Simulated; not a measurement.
Two members of one family (Series CuX(NH3)), computed with an electronic-structure code in the gas phase. The two geometries come from different levels. A negative affinity means that the extra electron isn't bound at that geometry and level; within about 0.2 eV of zero the sign isn't settled. Binding counts from free atoms in the multiplicity of their measured ground term, without zero-point energy. Names give formal oxidation states. A dash marks a value that wasn't run or was left out as unsound. The structures are stationary points that may keep the symmetry of their start. Remarks come from the PBE and PBE0 runs and from stability tests at other levels; not every state was tested. A HOMO above zero means that the electron is unbound at that level and held by the basis, or that self-interaction error raises the level; the energy of removing that electron tells which.

First: Cu(NH3)(NCS) (singlet, charge 0, PBE-D4/def2-SVP geometry).

Cartesian coordinates in Å:
```
Cu 0.040 -0.046 -0.010
N 1.328 -1.439 -0.327
H 1.943 -1.601 0.485
H 1.949 -1.229 -1.124
H 0.882 -2.346 -0.539
N -1.154 1.249 0.284
C -1.956 2.122 0.482
S -3.032 3.290 0.748
```

```csv
level,HOMO (eV),LUMO (eV),gap (eV),vertical EA (eV),binding per atom (eV)
LDA (SPW92)/def2-TZVP,-4.75,-2.09,2.66,–,4.47
PBE-D4/def2-SVP,-4.18,-1.67,2.51,–,4.02
PBE-D4/def2-TZVPD,-4.69,-2.23,2.46,0.44,3.95
r2SCAN-D4/def2-TZVPD,-4.86,-1.62,3.23,0.37,3.79
r2SCAN0-D4/def2-TZVP,-5.78,-0.80,4.98,–,3.64
```

Metal–donor distances: 2 × N 1.79 to 1.92 Å. Remarks: HOMO above zero (-1 doublet).

Second: Cu(NH3)Me (singlet, charge 0, PBE0-D4/def2-TZVP geometry).

```
atom    x (Å)    y (Å)    z (Å)
 Cu1   0.0207  -0.0054  -0.0088
  N2  -1.7538   0.4488   0.7352
  H3  -1.8142   0.2013   1.7170
  H4  -2.4938  -0.0451   0.2459
  H5  -1.9415   1.4429   0.6551
  C6   1.7283  -0.4422  -0.7238
  H7   2.5221   0.1351  -0.2377
  H8   1.7750  -0.2311  -1.7980
  H9   1.9573  -1.5044  -0.5849
```

Q: Estimate the same table for the second.

A: 
```tsv
level	HOMO (eV)	LUMO (eV)	gap (eV)	vertical EA (eV)	binding per atom (eV)
LDA (SPW92)/def2-TZVP	-4.63	-1.20	3.43	–	3.81
PBE-D4/def2-SVP	-4.00	-0.80	3.20	–	3.43
PBE-D4/def2-TZVPD	-4.43	-1.41	3.02	-0.30	3.39
r2SCAN-D4/def2-TZVPD	-4.44	-0.80	3.64	-0.37	3.34
r2SCAN0-D4/def2-TZVP	-5.47	0.01	5.48	–	3.26
```

Metal–donor distances: 1 × N 1.98 Å, 1 × C 1.90 Å. Remarks: HOMO above zero (-1 doublet).

Run times: 18 timed runs behind this (inputs of 8 to 9 atoms) took 0.65 to 15 s of wall time each (median 3.5 s), on 2 to 4 threads of AMD EPYC 7R13 or Arm Neoverse V2. For example: PBE-D4/def2-SVP single point (2 runs, 8 to 9 atoms), 0.7 to 1.6 s each on 2 to 4 threads; PBE-D4/def2-TZVPD single point (4 runs, 8 to 9 atoms), 1.4 to 8 s each on 2 to 4 threads; PBE0-D4/def2-TZVP single point (2 runs, 8 to 9 atoms), 2 to 7 s each on 2 to 4 threads; PBE0-D4/def2-TZVP relaxation (9 atoms), 6 s on 4 threads; r2SCAN-D4/def2-TZVPD single point (4 runs, 8 to 9 atoms), 2.9 to 15 s each on 2 to 4 threads; PBE-D4/def2-SVP relaxation (8 atoms), 12 s on 2 threads. Each time covers all that its run computed. The hosts were shared with other jobs. The program was a development build.
